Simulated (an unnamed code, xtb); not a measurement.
Two structures of CH3FSiZn

Structure X is a singlet given by its coordinates and structure Y is `F[Si][CH2][ZnH]`, a singlet. Both are isolated molecules in the gas phase, relaxed with B3LYP-D3(BJ)/def2-SVP; the shapes shown needn't be the lowest conformers.

X (Å):

```json
{"atom": "C", "x (Å)": "-0.6091", "y (Å)": "-0.4505", "z (Å)": "0.6534"}
{"atom": "F", "x (Å)": "0.2168", "y (Å)": "-0.9998", "z (Å)": "-1.8757"}
{"atom": "Si", "x (Å)": "0.7973", "y (Å)": "-1.2755", "z (Å)": "-0.3502"}
{"atom": "Zn", "x (Å)": "2.6231", "y (Å)": "0.7695", "z (Å)": "-0.1315"}
{"atom": "H", "x (Å)": "-0.9613", "y (Å)": "0.4969", "z (Å)": "0.2128"}
{"atom": "H", "x (Å)": "-1.4685", "y (Å)": "-1.1485", "z (Å)": "0.6457"}
{"atom": "H", "x (Å)": "-0.3314", "y (Å)": "-0.2813", "z (Å)": "1.7072"}
```

Close contacts (Å): C1–Si3 1.91, F2–Si3 1.66, Si3–Zn4 2.75, C1–H5 1.10, C1–H6 1.11, C1–H7 1.10.

Y (Å):

```xyz
7

C    -2.3159    0.6596   -0.0027
F    -4.7776    1.6665   -0.3828
Si   -3.8261    0.5050   -1.0798
Zn   -2.5352   -0.3161    1.7024
H    -1.4202    0.2176   -0.4763
H    -2.1080    1.6969    0.3236
H    -2.6512   -1.0560    3.0531
```

Energies in hartree; the thermal terms are from B3LYP-D3(BJ)/def2-SVP harmonic frequencies (ideal gas, rigid rotor, one conformer each, 298.15 K, 1 atm) and include the zero-point energy:

```
                                X            Y
E, CCSD(T)/def2-TZVP  −2207.046842  −2207.035512
   zero-point energy      0.038378      0.034081
        H(298 K) − E      0.045888      0.041094
        G(298 K) − E      0.006211      0.002929
```

**Question.** Work out ΔE, ΔE₀, ΔH and ΔG for X → Y in kJ/mol (1 Eh = 2625.50 kJ/mol) and the equilibrium ratio [Y]/[X].

**Answer.** 1. ΔE = −2207.035512 − (−2207.046842) = +0.011330 Eh = +29.75 kJ/mol.
2. ΔE₀ = ΔE + ΔZPE = +0.011330 + (−0.004297) Eh = +18.47 kJ/mol.
3. ΔH = ΔE + (−0.004794) Eh = +17.16 kJ/mol.
4. ΔG = ΔE + (−0.003282) Eh = +21.13 kJ/mol, so ΔS = (ΔH − ΔG)/T = −13.3 J/(mol K).
5. kT = 0.9442 mEh, so K = [Y]/[X] = exp(−ΔG/kT) = exp(−8.52) ≈ 2.0 × 10^−4.

Structure X is favoured at this temperature. An error of 4 kJ/mol in ΔG would change K by a factor of 5. Mirror images and further conformers aren't counted.

Other levels gave ΔE = +44.7 (B3LYP-D3(BJ)/def2-SVP); +29.8 (HF/def2-TZVP); +12.9 (MP2/def2-TZVP) kJ/mol. The correlated steps freeze 12 core orbitals; the last core shell of Zn is correlated, in a basis made for valence electrons. Programs: unnamed code.
